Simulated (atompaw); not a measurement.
# Scattering properties, PAW (atompaw) potential for zirconium

| Property | Result |
| --- | --- |
| Element | Zr (Z = 40) |
| Generator | atompaw 4.2.0.5 |
| Type | PAW |
| Functional | PBE |
| Relativity | scalar-relativistic |
| Frozen core | [Ar] 3d10 |
| Valence charge | 12 |
| Reference configuration | 4s2 4p6 4d1 5s0 5p0 (charge +3) |
| Partial waves | 4s (bound); 5s (bound, empty); 4p (bound); 5p (bound, empty); 4d (bound); 4d channel at 0.75 Ry; 4f channel at 0.2 Ry |
| Local potential | vpsmatchnc scheme with l = 4 at 0.5 Ry, radius 1.80 bohr |
| Core correction | smooth core density matched at 1.40 bohr |
| Augmentation charge | sinc compensation charge, radius 2.05 bohr; PAW radius 2.35 bohr; waves and projectors: bloechl |

The phase is arctan(r·u′/u) with u = r·R(r), unwrapped; energies in Ry, scanned from -8 to 5 Ry. A pole is an energy at which the radial function vanishes at the test radius. The pseudo phase is shifted by a multiple of π to meet the all-electron one at the reference energy, and phase errors are pseudo minus all-electron; the curves can meet again beyond the range given. Levels narrower than the energy grid can be missing from the lists of poles.

```
channel  radius (bohr)  reference energy (Ry)  poles, all-electron       poles, pseudo  unbroken range about the reference energy with phases within 0.05 rad  phase error 1 Ry above the reference energy (rad)
      s           2.35                  -1.79          -5.83, 2.91  -5.83, -0.29, 4.32                                                             below -1.2                                             -0.172
      p           2.35                  -1.39          -4.03, 4.35         -4.03, 3.42                                                              below 3.4                                             -0.008
      d           2.35                  -2.07                -1.15               -1.15                                                        the whole range                                             -0.000
      f           2.35                   0.20                 1.78                1.81                                                              below 3.6                                             +0.003
```

Phases in the s channel:

```
E (Ry)  all-electron  pseudo
 -8.00         1.360   1.357
 -7.52         1.339   1.337
 -7.04         1.304   1.301
 -6.56         1.209   1.205
 -6.08        -0.900  -0.902
 -5.60        -1.671  -1.673
 -5.12        -1.748  -1.751
 -4.64        -1.792  -1.795
 -4.16        -1.831  -1.835
 -3.68        -1.875  -1.879
 -3.20        -1.932  -1.937
 -2.72        -2.016  -2.020
 -2.24        -2.154  -2.156
 -1.76        -2.420  -2.420
 -1.28        -2.982  -3.011
 -0.80        -3.736  -3.904
 -0.32        -4.178  -4.640
  0.16        -4.387  -6.920
  0.64        -4.502  -7.445
  1.12        -4.574  -7.595
  1.60        -4.624  -7.675
  2.08        -4.662  -7.727
  2.56        -4.693  -7.766
  3.04        -4.719  -7.795
  3.52        -4.743  -7.820
  4.00        -4.766  -7.841
  4.48        -4.789  -7.860
  4.96        -4.813  -7.878
```

The atompaw run behind this took 1.3 s of wall time on one thread (processor not recorded).
